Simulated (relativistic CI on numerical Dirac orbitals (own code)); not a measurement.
**Level scheme of Mc87+**

These numbers are calculated, not measured: Dirac-Coulomb-Breit CI, KLI orbitals optimised for each configuration, a model potential for QED, unscaled Slater integrals (own radial code, finite nucleus).

CI space (outside the closed core [Ne]): 3s2 3p6 3d10, 3s2 3p6 3d9 4s, 3s2 3p6 3d9 4p, 3s2 3p6 3d9 4d, 3s2 3p5 3d10 4s, 3s2 3p6 3d8 4s2, 3s2 3p6 3d9 4f, 3s2 3p6 3d8 4s 4p, 3s2 3p5 3d10 4p, 3s2 3p6 3d8 4s 4d, 3s2 3p6 3d9 5s, 3s2 3p6 3d8 4p2, 3s2 3p5 3d9 4s2, 3s2 3p5 3d10 4d, 3s2 3p6 3d9 5p, 3s2 3p6 3d8 4p 4d, 3s2 3p5 3d10 4f, 3s2 3p5 3d9 4s 4p, 3s2 3p6 3d9 5d, 3s 3p6 3d10 4s, 3s2 3p6 3d9 5f, 3s2 3p6 3d9 5g, 3s2 3p6 3d8 4d2, 3s2 3p5 3d9 4s 4d, 3s2 3p5 3d9 4p2, 3s2 3p4 3d10 4s2, 3s2 3p6 3d9 6s, 3s 3p6 3d9 4s2, 3s 3p6 3d10 4p, 3s2 3p6 3d9 6p, 3s2 3p5 3d10 5s, 3s2 3p5 3d9 4p 4d, 3s2 3p6 3d9 6d, 3s2 3p4 3d10 4s 4p, 3s2 3p5 3d10 5p, 3s 3p6 3d9 4s 4p. Levels of other configurations are missing.

| No. | Configuration | Term | J | E (eV) | % | Next component (%) | Lifetime (s) |
| --- | --- | --- | --- | --- | --- | --- | --- |
| 1 | 3s2 3p6 3d10 | 1S | 0 | 0.00 | 100 |  |  |
| 2 | 3s2 3p6 3d9 4s | 3D | 3 | 4098.98 | 100 |  |  |
| 3 | 3s2 3p6 3d9 4s | 1D | 2 | 4103.29 | 59 | 41 3D | 8.06e-12 |
| 4 | 3s2 3p6 3d9 4p | 3P° | 2 | 4309.49 | 49 | 35 3D° | 8.32e-12 |
| 5 | 3s2 3p6 3d9 4p | 3F° | 3 | 4310.84 | 45 | 33 1F° | 8.29e-12 |
| 6 | 3s2 3p6 3d9 4s | 3D | 1 | 4636.84 | 100 |  | 7.87e-10 |
| 7 | 3s2 3p6 3d9 4s | 3D | 2 | 4638.91 | 59 | 41 1D | 9.10e-12 |
| 8 | 3s2 3p6 3d9 4p | 3F° | 2 | 4845.82 | 75 | 20 1D° | 8.32e-12 |
| 9 | 3s2 3p6 3d9 4p | 3D° | 1 | 4854.24 | 50 | 33 1P° | 9.94e-15 |
| 10 | 3s2 3p5 3d10 4s | 3P° | 2 | 5342.76 | 98 | 1 3s2 3p6 3d9 4p 1D° | 1.03e-13 |
| 11 | 3s2 3p5 3d10 4s | 1P° | 1 | 5349.11 | 65 | 33 3P° | 3.11e-15 |
| 12 | 3s2 3p6 3d9 4p | 3F° | 4 | 5473.63 | 100 |  | 2.71e-14 |
| 13 | 3s2 3p6 3d9 4p | 1D° | 2 | 5480.65 | 46 | 41 3P° | 2.40e-14 |
| 14 | 3s2 3p6 3d9 4p | 3D° | 3 | 5483.54 | 71 | 27 1F° | 2.67e-14 |
| 15 | 3s2 3p6 3d9 4p | 1P° | 1 | 5484.22 | 59 | 30 3P° | 1.03e-14 |
| 16 | 3s2 3p5 3d10 4p | 3P | 1 | 5552.04 | 49 | 30 3S | 1.36e-13 |
| 17 | 3s2 3p5 3d10 4p | 3D | 2 | 5557.31 | 50 | 33 1D | 8.73e-14 |
| 18 | 3s2 3p6 3d9 4d | 3P | 1 | 5763.98 | 48 | 34 3S | 2.01e-14 |
| 19 | 3s2 3p6 3d9 4d | 3G | 4 | 5764.20 | 50 | 40 1G | 2.40e-14 |
| 20 | 3s2 3p6 3d9 4d | 3D | 2 | 5770.64 | 50 | 26 3P | 2.18e-14 |
| 21 | 3s2 3p6 3d9 4d | 3F | 3 | 5772.35 | 50 | 23 1F | 2.35e-14 |
| 22 | 3s2 3p6 3d9 4d | 1P | 1 | 5962.73 | 56 | 27 3S | 4.49e-13 |
| 23 | 3s2 3p6 3d9 4d | 3G | 5 | 5965.37 | 100 |  | 4.24e-13 |
| 24 | 3s2 3p6 3d9 4d | 3D | 3 | 5973.79 | 61 | 36 1F | 4.15e-13 |
| 25 | 3s2 3p6 3d9 4d | 1D | 2 | 5976.55 | 48 | 44 3P | 3.08e-13 |
| 26 | 3s2 3p6 3d9 4d | 3F | 4 | 5977.11 | 80 | 20 1G | 4.07e-13 |
| 27 | 3s2 3p6 3d9 4p | 3P° | 0 | 6007.10 | 100 |  | 2.74e-14 |
| 28 | 3s2 3p6 3d9 4p | 3F° | 3 | 6014.09 | 53 | 40 1F° | 2.70e-14 |
| 29 | 3s2 3p6 3d9 4p | 3P° | 1 | 6014.28 | 52 | 41 3D° | 1.93e-14 |
| 30 | 3s2 3p6 3d9 4p | 3D° | 2 | 6019.64 | 53 | 20 1D° | 2.66e-14 |

Energies count from the lowest computed level; ° marks odd parity; lifetimes are radiative, by E1, M1, E2, M2 decay to levels of this space only; some are left blank where a channel outside the calculation adds to the decay or the decay crosses a small, uncertain gap.

The mean weight of the leading LS term, summed over parents, in these 30 levels is 66 %, and that of the leading jj configuration (from the same eigenvectors) 99 %, so jj coupling describes them better and the LS labels are nominal.

At this charge energies of transitions that change n are usually good to better than 1 %, and those within a shell (Δn = 0) to a few per cent.

LS names give the leading component of a level, which can be under half, so a name can repeat, a term be missing and a line seem to break the LS rules.

Time and hardware: the calculation behind this took 7.3 s of wall time on one thread (processor not recorded).
